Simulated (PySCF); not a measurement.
C$_{6}$H$_{5}$O, doublet, at a GFN2-xTB geometry, with bond 11-6 at 3.0 times its length.

The PySCF input:
```python
from pyscf import gto, scf

mol = gto.Mole()
mol.atom = '''
    O    -2.267451    0.049008   -0.044075
    C    -0.908781    0.004792   -0.018629
    C    -0.287787   -1.249453   -0.087082
    C     1.070582   -1.276374   -0.060520
    C     1.886388   -0.185690    0.027263
    C     1.258750    1.055318    0.094719
    C    -0.121378    1.146733    0.071889
    H    -2.568753    0.963990    0.009024
    H    -0.899647   -2.134512   -0.157271
    H     2.961665   -0.263738    0.044608
    H     3.052957    3.746613    0.306767
    H    -0.597117    2.117824    0.124994
'''
mol.basis = 'sto-3g'
mol.charge = 0
mol.spin = 1
mol.verbose = 3
mol.build()

mf = scf.UHF(mol)
mf.kernel()
mo_i, mo_e, stable_i, stable_e = mf.stability(internal=True, external=True, return_status=True, nroots=6, tol=1e-6)
print('internally stable:', stable_i, ' externally stable:', stable_e)
if not stable_i:
    umf = mf.copy()
    umf.scf_summary = {}
    umf.kernel(umf.make_rdm1(mo_i, mf.mo_occ))
```

Question: What does the first SCF of this run (before any stability following) give for the <S^2>, Mulliken (on the basis functions themselves) charges in atom order, number of basis functions, total energy, dipole moment, nuclear repulsion energy?

Answer: 
```
Item                                                                                                                                                                            Value
------------------------------------------------------------------  -----------------------------------------------------------------------------------------------------------------
<S^2>                                                                                                                                                                           0.750
Mulliken (on the basis functions themselves) charges in atom order  O1 -0.29, C2 0.17, C3 -0.14, C4 0.06, C5 -0.11, C6 0.02, C7 -0.15, H8 0.22, H9 0.09, H10 0.07, H11 0.00, H12 0.07
number of basis functions                                                                                                                                                          40
total energy                                                                                                                                                             -300.7642 Eh
dipole moment                                                                                                                                                                  1.42 D
nuclear repulsion energy                                                                                                                                                  257.8133 Eh
```

These values belong to the state on which the first SCF converged, which isn't the lowest: it is internally unstable, and the second SCF, started from the rotated orbitals, converges at -300.8909 Eh with <S^2> = 1.740.
